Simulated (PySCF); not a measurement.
Compound: cis-W(CS)2(CO)4, C6O4S2W (singlet state).
Geometry (PBE0-D3(BJ)/def2-SVP, Å), atoms numbered from 1 in this order:
```
atom  x, y, z in Å
W1    -0.041   -0.004   -0.044
C2    -0.050   -0.014    1.980
S3    -0.033   -0.023    3.528
C4    -0.004    0.010   -2.153
O5     0.034    0.020   -3.293
C6     1.983   -0.003   -0.008
S7     3.530   -0.004    0.051
C8    -2.150   -0.007   -0.046
O9    -3.290   -0.011   -0.029
C10   -0.010    2.074   -0.002
O11    0.029    3.213    0.044
C12   -0.006   -2.082   -0.022
O13    0.037   -3.221    0.014
```

The closed-shell ground state was solved at several levels (PySCF, density fitting, gas phase). Atoms past krypton carry effective core potentials; spin–orbit coupling is left out.

| level | basis functions | total energy (Eh) | HOMO (eV) | LUMO (eV) | gap (eV) | dipole (D) |
| --- | --- | --- | --- | --- | --- | --- |
| CAM-B3LYP/def2-SVPD | 301 | -1392.1753 | -7.66 | -1.63 | 6.03 | 0.52 |
| B3LYP/pcSseg-1 (def2-TZVP on W) | 258 | -1393.0805 | -6.56 | -2.72 | 3.84 | 0.48 |

What might PBE0/pcSseg-1 (def2-TZVP on W) (258 basis functions) give for the same quantities?

Total energy -1392.1382 Eh, HOMO -6.76 eV, LUMO -2.57 eV, gap 4.19 eV, dipole 0.39 D.

Over all these levels, which gives the widest orbital gap and which the narrowest?

CAM-B3LYP/def2-SVPD (range-separated hybrid) has the widest, 6.03 eV, and B3LYP/pcSseg-1 (def2-TZVP on W) (global hybrid, 20 % exact exchange) the narrowest, 3.84 eV. Functional and basis both differ between the two, so the spread mixes both effects.

How far do the dipole and the HOMO energy spread over the levels?

The dipole runs from 0.39 to 0.52 D (mean 0.46 D) and the HOMO from -7.66 to -6.56 eV.

Wall times with 13 atoms in the input: B3LYP/pcSseg-1 W:def2-TZVP NMR shielding, 75 s; PBE0/pcSseg-1 W:def2-TZVP NMR shielding, 1.8 min; TDDFT CAM-B3LYP/def2-SVPD, 12 min. They ran on one thread of Arm Neoverse V1. This isn't a like-for-like benchmark. The hosts were shared, so the times are rough.
